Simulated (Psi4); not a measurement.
vanadium atom (V), quartet.

Input for Psi4:
```
memory 2 GB

molecule {
0 4
  V     0.00000000    0.00000000    0.00000000
}

set basis 6-31g*
set reference uks

energy('b3lyp5')
print_variables()
```

Problem. What does this run give for the number of basis functions and <S^2>?

Solution. 
```
Property                   Result
-------------------------  ------
number of basis functions      39
<S^2>                       3.754
```

These values belong to the state on which the SCF converged, which isn't shown to be the lowest.
